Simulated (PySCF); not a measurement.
ClO, charge +1, triplet, at a GFN2-xTB geometry (a state made from the parent by changing its charge; the spin is typed, not shown lowest); HF/cc-pVDZ (PySCF).

Input for PySCF:
```python
from pyscf import gto, scf

mol = gto.Mole()
mol.atom = '''
    Cl   -0.00000000   -0.00000000   -0.46314092
    O     0.00000000    0.00000000    0.98417445
'''
mol.basis = 'cc-pvdz'
mol.charge = 1
mol.spin = 2
mol.verbose = 4
mol.build()

mf = scf.UHF(mol)
mf.conv_tol_grad = 1e-3
mf.kernel()
```

Task: Predict the main parts of the log of this PySCF run.

Result: 
```
PySCF version 2.14.0

[INPUT] verbose = 4
[INPUT] num. atoms = 2
[INPUT] num. electrons = 24
[INPUT] charge = 1
[INPUT] spin (= nelec alpha-beta = 2S) = 2
[INPUT] symmetry False subgroup None
[INPUT] Mole.unit = angstrom
[INPUT] Symbol           X                Y                Z      unit          X                Y                Z       unit  Magmom
[INPUT]  1 Cl     0.000000000000   0.000000000000  -0.463140920000 AA    0.000000000000   0.000000000000  -0.875209495879 Bohr   0.0
[INPUT]  2 O      0.000000000000   0.000000000000   0.984174450000 AA    0.000000000000   0.000000000000   1.859820169294 Bohr   0.0

nuclear repulsion = 49.7252376205471
number of shells = 10
number of NR pGTOs = 67
number of NR cGTOs = 32
basis = cc-pvdz
ecp = {}

******** <class 'pyscf.scf.uhf.UHF'> ********
method = UHF
initial guess = minao
damping factor = 0
level_shift factor = 0
DIIS = <class 'pyscf.scf.diis.CDIIS'>
diis_start_cycle = 1
diis_space = 8
diis_damp = 0
SCF conv_tol = 1e-09
SCF conv_tol_grad = 0.001
SCF max_cycles = 50
direct_scf = True
direct_scf_tol = 1e-13
number electrons alpha = 13  beta = 11
init E= -534.603066972796

cycle= 1 E= -533.763068080648  delta_E= 0.84  |g|= 0.409  |ddm|= 1.27
cycle= 2 E= -533.85116968583  delta_E= -0.0881  |g|= 0.15  |ddm|= 0.476
cycle= 3 E= -533.86127390689  delta_E= -0.0101  |g|= 0.0633  |ddm|= 0.136
cycle= 4 E= -533.864857429061  delta_E= -0.00358  |g|= 0.0486  |ddm|= 0.0627
cycle= 5 E= -533.867432778988  delta_E= -0.00258  |g|= 0.0207  |ddm|= 0.0619
cycle= 6 E= -533.868687699052  delta_E= -0.00125  |g|= 0.0106  |ddm|= 0.0562
cycle= 7 E= -533.86903357475  delta_E= -0.000346  |g|= 0.00148  |ddm|= 0.0434
cycle= 8 E= -533.869038947238  delta_E= -5.37e-06  |g|= 0.000359  |ddm|= 0.00496
cycle= 9 E= -533.869039178068  delta_E= -2.31e-07  |g|= 0.000133  |ddm|= 0.000863
cycle= 10 E= -533.869039216227  delta_E= -3.82e-08  |g|= 5.82e-05  |ddm|= 0.000315
cycle= 11 E= -533.869039224439  delta_E= -8.21e-09  |g|= 1.51e-05  |ddm|= 0.00018
cycle= 12 E= -533.869039224884  delta_E= -4.45e-10  |g|= 3.06e-06  |ddm|= 4.35e-05
Extra cycle  E= -533.869039224893  delta_E= -9.32e-12  |g|= 1.51e-06  |ddm|= 3.45e-06
converged SCF energy = -533.869039224893  <S^2> = 2.0382845  2S+1 = 3.0254153
```
